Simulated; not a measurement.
Basis sets compared for Ga(PMe3)H3 (C3H12GaP). Charge 0, multiplicity 1. Geometry PBE-D4/def2-SVP. The program on 4 threads of Arm Neoverse V1 on a shared host; times are rough, and most runs start from earlier orbitals.

```tsv
atom	x (Å)	y (Å)	z (Å)
C1	1.5893	-0.3982	-0.8442
C2	-1.0774	0.6181	-1.3620
C3	0.3903	1.5195	0.9718
Ga4	-0.9500	-1.8306	1.3000
P5	0.0040	0.0087	-0.0043
H6	1.9825	0.4625	-1.4227
H7	1.4237	-1.2576	-1.5232
H8	2.3323	-0.7024	-0.0810
H9	-1.2967	-0.2214	-2.0506
H10	-2.0357	0.9647	-0.9278
H11	-0.6034	1.4470	-1.9263
H12	-0.5385	1.8831	1.4536
H13	1.1101	1.2545	1.7709
H14	0.8180	2.3223	0.3373
H15	0.1776	-1.9635	2.4170
H16	-0.9965	-2.9492	0.1668
H17	-2.3296	-1.1575	1.7245
```

Binding counts from free atoms (C triplet, Ga doublet, P quartet, H doublet) in the same basis, without a counterpoise term.

```tsv
level	functions	energy (Eh)	HOMO (eV)	LUMO (eV)	binding per atom (eV)	wall time
PBE-D4/def2-SVP	152	-2386.6818	-6.10	0.05	3.50	2 s
PBE0-D4/def2-SVP	152	-2386.7876	-7.33	0.84	3.48	2.8 s
```

Problem. Estimate the rows for PBE-D4/def2-TZVP (with forces), PBE0-D4/def2-TZVP.

Solution. 
```json
{"level": "PBE-D4/def2-TZVP (with forces)", "functions": "250", "energy (Eh)": "-2387.1852", "HOMO (eV)": "-6.18", "LUMO (eV)": "-0.32", "binding per atom (eV)": "3.50", "wall time": "4 s"}
{"level": "PBE0-D4/def2-TZVP", "functions": "250", "energy (Eh)": "-2387.2839", "HOMO (eV)": "-7.38", "LUMO (eV)": "0.44", "binding per atom (eV)": "3.47", "wall time": "5.5 s"}
```
